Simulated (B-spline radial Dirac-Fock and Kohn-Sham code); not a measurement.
**Cf⁺: input and output of one calculation**

ΔSCF core binding energies without Breit or QED terms, calculated with a radial finite-basis atomic code. Keys: rel is the Hamiltonian (dirac, or spin-free x2c and nr, where L3 and M5 stand for the whole 2p and 3d shells), method is hf or an exchange,correlation pair (spin-unpolarised, also for the hole states), nuc the nuclear model, radius_factor scales its radius, rmax is the box in bohr, h the logarithmic mesh step, order the B-spline order, points the quadrature points per cell, c_factor scales the speed of light, and damp, ndamp, maxit and tol steer the iteration. The run stops when the commutator error falls below 10·tol·max(1, Z/10), or the numerical noise floor, and the energy has settled to about 1e-8 Ha; the virial ratio is −V/T.

Input (task.json):

```json
{"items": [{"Z": 98, "q": 1, "cfg": [[1, 0, 2], [2, 0, 2], [2, 1, 6], [3, 0, 2], [3, 1, 6], [3, 2, 10], [4, 0, 2], [4, 1, 6], [4, 2, 10], [4, 3, 14], [5, 0, 2], [5, 1, 6], [5, 2, 10], [5, 3, 10], [6, 0, 2], [6, 1, 6], [7, 0, 1]], "A": 251, "rrms": 5.8435, "do": "settings", "holes": ["K", "L3", "M5"],
  "settings": [{"rel": "dirac", "method": "hf", "nuc": "fermi", "radius_factor": 1.0, "rmax": 45.0, "h": 0.3, "order": 8, "points": 2, "c_factor": 1.0, "maxit": 93, "damp": 0.5, "ndamp": 3, "tol": 1e-08}]}]}
```

Command: `python xray2_run.py task.json out`

Ground-state iterations:

```
iter   energy (Ha)        error
   1   -33044.48056013  4.70e+00
   2   -33051.91850902  6.48e-01
   3   -33058.30039883  1.62e-01
   4   -33058.69412988  5.16e-02
   5   -33058.75279634  2.87e-02
   6   -33058.75788225  2.29e-03
   7   -33058.75796088  6.80e-04
   8   -33058.75797019  6.49e-04
   9   -33058.75797815  4.95e-05
  10   -33058.75797824  7.75e-06
  11   -33058.75797824  7.19e-07
```

The ground state converged in 11 iterations, with total energy -33058.75798 Ha, virial ratio 1.78848 and highest orbital energy -11.34 eV. ΔSCF binding energies: K (1s) 135867.5 eV, L3 (2p3/2) 19989.2 eV, M5 (3d5/2) 4267.7 eV.

**Question.** One setting is unsound. Which, and why?

**Answer.** points is too small to integrate the splines. With the default settings (Dirac Hartree-Fock): The ground state converged in 11 iterations, with total energy -33059.18582 Ha, virial ratio 1.78842 and highest orbital energy -11.32 eV. ΔSCF binding energies: K (1s) 135868.3 eV, L3 (2p3/2) 19989.2 eV, M5 (3d5/2) 4267.8 eV.
